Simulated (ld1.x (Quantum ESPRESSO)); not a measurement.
Scattering properties, PAW potential for At (Z = 85)

| Quantity | Value |
| --- | --- |
| Element | astatine |
| Generator | ld1.x (Quantum ESPRESSO) 7.5 |
| Type | PAW |
| Functional | PBE |
| Relativity | scalar-relativistic |
| Frozen core | [Kr] 4d10 4f14 |
| Valence charge | 25 |
| Reference configuration | 5s2 5p6 5d10 6s2 6p3 (charge +2) |
| Partial waves | 5s (bound): rcut 1.10, rcutus 1.25 bohr; 6s (bound): rcut 1.10, rcutus 1.25 bohr; 5p (bound): rcut 1.15, rcutus 1.78 bohr; 6p (bound): rcut 1.15, rcutus 1.78 bohr; 5d (bound): rcut 1.10, rcutus 1.50 bohr; 5d channel at -2.65 Ry: rcut 1.10, rcutus 1.50 bohr |
| Local potential | all-electron potential smoothed inside 1.30 bohr (lloc = -2) |
| Core correction | a·sin(br)/r model core, default radius (ld1.x builds one for every PAW set, though the input has nlcc=.false.) |
| Augmentation charge | BESSEL, radius 1.25 bohr |

The phase is arctan(r·u′/u) with u = r·R(r), unwrapped; energies in Ry, scanned from -17 to 5 Ry. A pole is an energy at which the radial function vanishes at the test radius. The pseudo phase is shifted by a multiple of π to meet the all-electron one at the reference energy, and phase errors are pseudo minus all-electron; the curves can meet again beyond the range given. Levels narrower than the energy grid can be missing from the lists of poles.

```csv
channel,radius (bohr),reference energy (Ry),"poles, all-electron","poles, pseudo",unbroken range about the reference energy with phases within 0.05 rad,phase error 1 Ry above the reference energy (rad)
s,1.94,-2.74,"-15.09, 1.16","-15.09, 1.12",the whole range,-0.000
p,1.94,-1.70,"-9.89, 4.33","-9.89, 3.58",below 4.8,-0.008
d,1.94,-4.31,-3.80,-3.80,the whole range,+0.000
```

Phases in the p channel:

```csv
E (Ry),all-electron,pseudo
-17.00,1.429,1.428
-16.04,1.423,1.422
-15.08,1.417,1.416
-14.12,1.409,1.407
-13.16,1.398,1.397
-12.20,1.385,1.383
-11.24,1.359,1.358
-10.28,1.176,1.173
-9.32,-1.721,-1.722
-8.36,-1.766,-1.767
-7.40,-1.795,-1.797
-6.44,-1.827,-1.829
-5.48,-1.868,-1.871
-4.52,-1.930,-1.932
-3.56,-2.033,-2.036
-2.60,-2.246,-2.248
-1.64,-2.814,-2.814
-0.68,-3.819,-3.827
0.28,-4.309,-4.323
1.24,-4.501,-4.518
2.20,-4.598,-4.620
3.16,-4.660,-4.688
4.12,-4.704,-4.742
```

Time and hardware: the calculation behind this needed 3.5 s of wall time on one thread (processor not recorded).
